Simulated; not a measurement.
One change: `OC(Cl)I` becomes `CCC(O)Cl`.

PBE0-D4/def2-TZVP geometries, multiplicity 1. Each molecule was computed in one conformer, which needn't be the lowest.

Elements past krypton have def2 core potentials.  Spin–orbit coupling is left out; it splits and shifts lone-pair levels of the heavy atoms by tenths of an eV.

```
                                          property  `OC(Cl)I`
              HOMO–LUMO gap (PBE0/def2-TZVPP) / eV       5.95
             HOMO–LUMO gap (B3LYP/def2-TZVPP) / eV       5.45
             LUMO energy (ωB97M-V/def2-TZVPP) / eV       0.38
           HOMO–LUMO gap (ωB97M-V/def2-TZVPP) / eV      10.12
                LUMO energy (PBE0/def2-TZVPP) / eV      -1.62
size of the dipole moment (ωB97M-V/def2-TZVPP) / D       0.75
```

Q: What does the change do to each property? (Estimate.)

A: Computed: 
```json
{"property": "HOMO–LUMO gap (PBE0/def2-TZVPP) / eV", "`CCC(O)Cl`": "8.99", "shift": "3.04"}
{"property": "HOMO–LUMO gap (B3LYP/def2-TZVPP) / eV", "`CCC(O)Cl`": "8.41", "shift": "2.96"}
{"property": "LUMO energy (ωB97M-V/def2-TZVPP) / eV", "`CCC(O)Cl`": "2.34", "shift": "1.96"}
{"property": "HOMO–LUMO gap (ωB97M-V/def2-TZVPP) / eV", "`CCC(O)Cl`": "12.99", "shift": "2.87"}
{"property": "LUMO energy (PBE0/def2-TZVPP) / eV", "`CCC(O)Cl`": "0.68", "shift": "2.30"}
{"property": "size of the dipole moment (ωB97M-V/def2-TZVPP) / D", "`CCC(O)Cl`": "1.68", "shift": "0.93"}
```

With PBE0 the HOMO falls by 0.74 eV and the LUMO rises by 2.30 eV, so the gap widens by about 3.04 eV. PBE moves the HOMO by -0.46 eV and ωB97M-V by -0.90 eV. The zero-point energy changes by 175.6 kJ/mol with +18 modes. Dipoles are sizes alone; their direction can turn.

B3LYP here is the variant with VWN-RPA as its local correlation; programs differ in this.

Positive LUMOs are unbound, so they and the gaps depend on the basis.

Wall-clock times of runs on species here (6 to 12 atoms): PBE0-D4/def2-TZVPP single point (2 runs), 3.3 to 3.7 s each; B97M-V/def2-TZVPP single point (2 runs), 11 to 12 s each; wB97M-V/def2-TZVPP single point (2 runs), 13 to 15 s each; PBE0-D4/def2-TZVP relaxation (2 runs), 27 to 36 s each; PBE0-D4/def2-TZVP vibrational analysis (2 runs), 2 to 2.9 min each. They ran on 2 to 4 threads of Arm Neoverse V1. The hosts were shared, and the program was a development build.
